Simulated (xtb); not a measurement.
xtb input (GFN2-xTB):

```bash
xtb mol.xyz --gfn 2 --sp --chrg 1 --uhf 2
```
mol.xyz:
```
3

Lu     0.26366456    -0.02251821     0.32566565
Cl     0.92777668     0.36249982    -1.85516708
Cl    -2.02896396    -0.26845318     0.49503405
```

Output:

```
-----------------------------------------------------------
     |                   =====================                   |
     |                           x T B                           |
     |                   =====================                   |
     |                         S. Grimme                         |
     |          Mulliken Center for Theoretical Chemistry        |
     |                    University of Bonn                     |
      -----------------------------------------------------------

   xtb is free software: you can redistribute it and/or modify it under
   the terms of the GNU Lesser General Public License as published by
   the Free Software Foundation, either version 3 of the License, or
   (at your option) any later version.

   xtb is distributed in the hope that it will be useful,
   but WITHOUT ANY WARRANTY; without even the implied warranty of
   MERCHANTABILITY or FITNESS FOR A PARTICULAR PURPOSE.  See the
   GNU Lesser General Public License for more details.

   Cite this work as:
   * C. Bannwarth, E. Caldeweyher, S. Ehlert, A. Hansen, P. Pracht,
     J. Seibert, S. Spicher, S. Grimme, WIREs Comput. Mol. Sci., 2020, 11,
     e01493. DOI: 10.1002/wcms.1493

   for GFN2-xTB:
   * C. Bannwarth, S. Ehlert and S. Grimme., J. Chem. Theory Comput., 2019,
     15, 1652-1671. DOI: 10.1021/acs.jctc.8b01176
   for GFN1-xTB:
   * S. Grimme, C. Bannwarth, P. Shushkov, J. Chem. Theory Comput., 2017,
     13, 1989-2009. DOI: 10.1021/acs.jctc.7b00118
   for GFN0-xTB:
   * P. Pracht, E. Caldeweyher, S. Ehlert, S. Grimme, ChemRxiv, 2019, preprint.
     DOI: 10.26434/chemrxiv.8326202.v1
   for GFN-FF:
   * S. Spicher and S. Grimme, Angew. Chem. Int. Ed., 2020, 59, 15665-15673.
     DOI: 10.1002/anie.202004239

   for ALPB and GBSA implicit solvation:
   * S. Ehlert, M. Stahn, S. Spicher, S. Grimme, J. Chem. Theory Comput.,
     2021, 17, 4250-4261. DOI: 10.1021/acs.jctc.1c00471

   for ddCOSMO and CPCM-X implicit solvation:
   * M. Stahn, S. Ehlert, S. Grimme, J. Phys. Chem. A,
     2023, XX, XXXX-XXXX. DOI: 10.1021/acs.jpca.3c04382

   for DFT-D4:
   * E. Caldeweyher, C. Bannwarth and S. Grimme, J. Chem. Phys., 2017,
     147, 034112. DOI: 10.1063/1.4993215
   * E. Caldeweyher, S. Ehlert, A. Hansen, H. Neugebauer, S. Spicher,
     C. Bannwarth and S. Grimme, J. Chem. Phys., 2019, 150, 154122.
     DOI: 10.1063/1.5090222
   * E. Caldeweyher, J.-M. Mewes, S. Ehlert and S. Grimme, Phys. Chem. Chem. Phys.
     2020, 22, 8499-8512. DOI: 10.1039/D0CP00502A

   for sTDA-xTB:
   * S. Grimme and C. Bannwarth, J. Chem. Phys., 2016, 145, 054103.
     DOI: 10.1063/1.4959605

   in the mass-spec context:
   * V. Asgeirsson, C. Bauer and S. Grimme, Chem. Sci., 2017, 8, 4879.
[...]
             Fermi-level           -0.5906709 Eh          -16.0730 eV

 transition dipole moment (au) for excitation:           8           9
     X       Y       Z
  -0.0000   0.0000   0.0000  total (au/Debye):    0.000   0.000
 dE (eV)             :    2.941
 oscillator strength :  0.27540E-10

 SCC (total)                   0 d,  0 h,  0 min,  0.017 sec
 SCC setup                      ...        0 min,  0.000 sec (  1.029%)
 Dispersion                     ...        0 min,  0.000 sec (  0.245%)
 classical contributions        ...        0 min,  0.000 sec (  0.253%)
 integral evaluation            ...        0 min,  0.001 sec (  5.857%)
 iterations                     ...        0 min,  0.013 sec ( 77.611%)
 molecular gradient             ...        0 min,  0.001 sec (  5.756%)
 printout                       ...        0 min,  0.002 sec (  9.116%)

         :::::::::::::::::::::::::::::::::::::::::::::::::::::
         ::                     SUMMARY                     ::
         :::::::::::::::::::::::::::::::::::::::::::::::::::::
         :: total energy              -9.608837424174 Eh    ::
         :: gradient norm              0.033021610734 Eh/a0 ::
         :: HOMO-LUMO gap              1.623290918944 eV    ::
         ::.................................................::
         :: SCC energy                -9.619362469085 Eh    ::
         :: -> isotropic ES            0.111987278698 Eh    ::
         :: -> anisotropic ES         -0.004073472527 Eh    ::
         :: -> anisotropic XC         -0.007878193901 Eh    ::
         :: -> dispersion             -0.001596891569 Eh    ::
         :: repulsion energy           0.010525044911 Eh    ::
         :: add. restraining           0.000000000000 Eh    ::
         :: total charge               1.000000000000 e     ::
         :::::::::::::::::::::::::::::::::::::::::::::::::::::

           -------------------------------------------------
          |                Property Printout                |
           -------------------------------------------------

    * Orbital Energies and Occupations

         #    Occupation            Energy/Eh            Energy/eV
      -------------------------------------------------------------
         1        2.0000           -1.3074129             -35.5765
         2        2.0000           -1.2860632             -34.9956
         3        2.0000           -0.7196695             -19.5832
         4        2.0000           -0.6833057             -18.5937
         5        2.0000           -0.6721352             -18.2897
         6        1.9980           -0.6654908             -18.1089
         7        1.5431           -0.6597375             -17.9524
         8        1.4589           -0.6594165             -17.9436
         9        1.0000           -0.5513525             -15.0031 (HOMO)
        10                         -0.4916977             -13.3798 (LUMO)
        11                         -0.4911378             -13.3645
        12                         -0.4898123             -13.3285
        13                         -0.4848396             -13.1932
        14                         -0.4762288             -12.9588
        15                         -0.3137245              -8.5369
        16                         -0.2096279              -5.7043
        17                         -0.2088303              -5.6826
        18                         -0.2085735              -5.6756
        19                         -0.2083245              -5.6688
        20                         -0.2083195              -5.6687
       ...                                ...                  ...
Note: The following floating-point exceptions are signalling: IEEE_UNDERFLOW_FLAG IEEE_DENORMAL
normal termination of xtb
        27                          0.3003572               8.1731
      -------------------------------------------------------------
                  HL-Gap            0.0596548 Eh            1.6233 eV
             Fermi-level           -0.5906709 Eh          -16.0730 eV

     #   Z          covCN         q      C6AA      α(0)
     1  71 Lu       1.456     0.679   238.357    32.961
     2  17 Cl       0.728     0.161    94.249    14.849
     3  17 Cl       0.728     0.161    94.249    14.849

 Mol. C6AA /au·bohr⁶  :       1190.133440
 Mol. C8AA /au·bohr⁸  :     110014.323012
 Mol. α(0) /au        :         62.659828

Wiberg/Mayer (AO) data.
largest (>0.10) Wiberg bond orders for each atom

 ---------------------------------------------------------------------------
     #   Z sym  total        # sym  WBO       # sym  WBO       # sym  WBO
 ---------------------------------------------------------------------------
     1  71 Lu   2.066 --     2 Cl   1.033     3 Cl   1.033
     2  17 Cl   1.298 --     1 Lu   1.033     3 Cl   0.265
     3  17 Cl   1.298 --     1 Lu   1.033     2 Cl   0.265
 ---------------------------------------------------------------------------

Topologies differ in total number of bonds
Writing topology from bond orders to xtbtopo.mol

molecular dipole:
                 x           y           z       tot (Debye)
 q only:        0.004      -0.000       0.005
   full:       -0.607       0.052      -0.749       2.454
molecular quadrupole (traceless):
                xx          xy          yy          xz          yz          zz
 q only:        1.778       0.736      -2.579      -2.032      -0.720       0.801
  q+dip:        2.660       1.257      -3.223      -4.509      -1.032       0.563
   full:        1.093       0.832      -0.037      -4.831      -0.335      -1.057

           -------------------------------------------------
          | TOTAL ENERGY               -9.608837424174 Eh   |
          | GRADIENT NORM               0.033021610734 Eh/α |
          | HOMO-LUMO GAP               1.623290918944 eV   |
           -------------------------------------------------

------------------------------------------------------------------------
------------------------------------------------------------------------
 total:
 SCF:
```
